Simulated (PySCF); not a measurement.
## Identify the compound

Molecular formula: C6H9FO2. Simulated spectra:

1H NMR (500 MHz, computed): δ 6.47 (m, 1H), 4.98 (m, 1H), 4.06 (m, 1H), 3.96 (m, 1H), 3.42 (s, 3H), 1.84 (m, 1H), 1.67 (m, 1H).

13C{1H} NMR (computed): δ 155.4 (CH), 107.8 (CH), 106.8 (C), 64.3 (CH2), 49.6 (CH3), 32.7 (CH2).

[PySCF 2.14.0 with density-fitted response routines: NMR shieldings at PBE0/pcSseg-1/GIAO; geometry from PBE0-D3(BJ)/def2-SVP; non-relativistic; a single conformation; no solvent; equivalent nuclei averaged]

δ = σ(ref) − σ, references computed at the same level: TMS for 1H (σref 31.27) and 13C (σref 184.41).

**Question.** Which candidate is it?
A. C[C@@H]1O[C@H](F)C12COC2
B. CO[C@@H]1C=COC[C@@H]1F
C. CO[C@@]1(F)C=COCC1
D. C=C(O[C@H](C)F)C(C)=O
E. C[C@@H]1OCCC(=O)[C@@H]1F

**Answer.** C. 

1. Rings plus π bonds: 2 (1 ring in the answer).
2. 6 carbon signals for 6 carbons: no two carbons are equivalent.
3. Carbon types of the structure: 1 × C, 2 × CH, 2 × CH2, 1 × CH3, which accounts for all hydrogens.
4. δC 155.4: alkene carbon bearing oxygen; an sp2 carbon further deshielded by the attached heteroatom.
5. δC 107.8: β carbon of an enol-ether or enamine type C=C; the O or N lone pair pushes π density onto this β carbon and shields it.
6. δC 106.8: allylic fully substituted sp3 carbon bonded to F and O; 2 electronegative neighbours deshield it.
7. δC 64.3: sp3 CH2 bonded to O; deshielded by the electronegative neighbour.
8. δH 3.42: hydrogen on a methyl carbon bonded to O; its carbon carries O, hence the downfield position.

The others: CO[C@@H]1C=COC[C@@H]1F has carbons computed at 154.4, 102.3, 91.7, 71.0, 62.9, 60.7, with a different DEPT pattern; C=C(O[C@H](C)F)C(C)=O would give 5 signals for carbon-bound and other non-exchanging H, not 7; C[C@@H]1OCCC(=O)[C@@H]1F has carbons computed at 209.8, 96.2, 79.7, 70.1, 42.8, 18.2; C[C@@H]1O[C@H](F)C12COC2 has carbons computed at 116.5, 82.1, 77.4, 70.9, 48.1, 20.7.

Splittings by 19F in the carbon and heteronuclear signals aren't shown, as no couplings were computed. Shifts are as computed. Against solution values, carbons near 30 ppm lie about +2 ppm off and those near 130 ppm about +5 ppm. Of 1211 compounds with measured shifts, 218 miss one by over three times the rms of a fit or turn the order of signals round; such compounds aren't used in these exercises. No couplings were computed; multiplicities are counted from neighbouring protons, with m where these are inequivalent, close in shift, in a saturated or five-membered ring or joined by F or P, and br s for small geminal =CH2 splittings.

Timing: 5 timed runs behind this (PBE0/pcSseg-1 NMR shielding; inputs of 18 atoms) needed 22 s to 2 min of wall time each (median 73 s), on one thread of various Arm Neoverse and Intel Xeon processors. The hosts were shared with other jobs, which can slow a run.
